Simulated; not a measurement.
C2H7AlOSi can be A, `[CH2]1OC[SiH2][AlH]1`, or B, `C=[C]([AlH2])[SiH2]O`.

Program: an electronic-structure code. Geometries: PBE0-D4/def2-TZVP. ΔE: electronic, gas phase. CCSD(T)/CBS adds triple-zeta CCSD(T) − MP2 to the extrapolated MP2 energy (def2 sets, frozen cores). DFT in def2-TZVPP. B3LYP here is the variant with VWN-RPA as its local correlation; programs differ in this. One conformer a species, not always the lowest.

(1) Which is lower in electronic energy at CCSD(T)/CBS, and by how much? (Estimate.)

(2) Give E(B) − E(A) in kcal/mol with PBE-D4, CCSD/def2-TZVPP, HF/def2-TZVPP, B3LYP-D4, MP2/def2-TZVPP, LDA (SPW92), PBE0-D4. (Estimate.)

(3) Does the order hold for the free energy at 298.15 K (harmonic terms from PBE0-D4)? (Estimate.)

Largest T1 diagnostic: 0.014.

Answers

(1) The calculation gave: B, by 41.9 kcal/mol.

(2) The program gave: PBE-D4 -30.6, CCSD/def2-TZVPP -42.2, HF/def2-TZVPP -50.8, B3LYP-D4 -40.4, MP2/def2-TZVPP -44.1, LDA (SPW92) -24.4, PBE0-D4 -32.7. None reverses the order clearly.

(3) Computed: Yes: G(B) − G(A) = -46.9 kcal/mol, for one conformer each. Modes under 60 cm⁻¹, often nearly free rotors, make the harmonic entropy too high.

In def2-TZVPP, CCSD(T) changes the Hartree–Fock value by +9.5 kcal/mol (the triples alone add +0.9 kcal/mol) and MP2 changes it by +6.7 kcal/mol. Leaving LDA and LC-ωPBE aside and taking each functional with its dispersion term where it has one, the values, not all of them listed here, spread over 12.4 kcal/mol, from BHLYP-D4 to PBE-D4. LDA lies +6.3 kcal/mol from PBE without D4.

Wall-clock times of runs on species here (12 atoms): PBE-D4/def2-TZVPP single point (2 runs), 3 to 3.2 s each; LC-wPBE/def2-TZVPP single point (2 runs), 3 to 3.4 s each; BHLYP-D4/def2-TZVPP single point (2 runs), 3.7 to 4 s each; B3LYP-D4/def2-TZVPP single point (2 runs), 5.5 to 6 s each; CCSD(T)/def2-TZVPP single point (2 runs), 2.6 to 3.1 min each; PBE0-D4/def2-TZVP vibrational analysis (2 runs), 2.9 to 3.4 min each. They ran on 4 threads (processor not recorded). The program was a development build.
